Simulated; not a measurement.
Spin polarisation of the 6p5 shell in neutral astatine. Start: [Hg] 6p(up 2.5, down 2.5); electrons of 6p are moved from spin down to spin up, other shells keep equal spins. Method: non-relativistic Kohn-Sham, r2SCAN, spin-polarised, spherical densities, point nucleus; meta-GGA in the generalised Kohn-Sham scheme; computed with a radial shooting solver on a logarithmic mesh with Libxc functionals.

moment (Bohr magnetons) = 0: E - E(0) (eV) 0.000; e(6p up) (eV) -7.058; e(6p down) (eV) -7.058; 6s down minus up (eV) 0.000; 5d down minus up (eV) 0.000
moment (Bohr magnetons) = 0.25: E - E(0) (eV) -0.011; e(6p up) (eV) -7.147; e(6p down) (eV) -6.965; 6s down minus up (eV) 0.193; 5d down minus up (eV) 0.024
moment (Bohr magnetons) = 0.5: E - E(0) (eV) -0.046; e(6p up) (eV) -7.233; e(6p down) (eV) -6.868; 6s down minus up (eV) 0.385; 5d down minus up (eV) 0.047
moment (Bohr magnetons) = 0.75: E - E(0) (eV) -0.103; e(6p up) (eV) -7.315; e(6p down) (eV) -6.766; 6s down minus up (eV) 0.578; 5d down minus up (eV) 0.071
moment (Bohr magnetons) = 1: E - E(0) (eV) -0.183; e(6p up) (eV) -7.394; e(6p down) (eV) -6.661; 6s down minus up (eV) 0.772; 5d down minus up (eV) 0.095

At moment 1 the spin-polarisation energy is -0.183 eV and the 6p exchange splitting 0.732 eV, that is 0.732 eV per Bohr magneton; E = -I m^2/4 would give I = 0.731 eV.

Run times: 5 timed runs behind this took 0.2 to 0.22 s of wall time each (median 0.21 s), on one thread (processor not recorded).
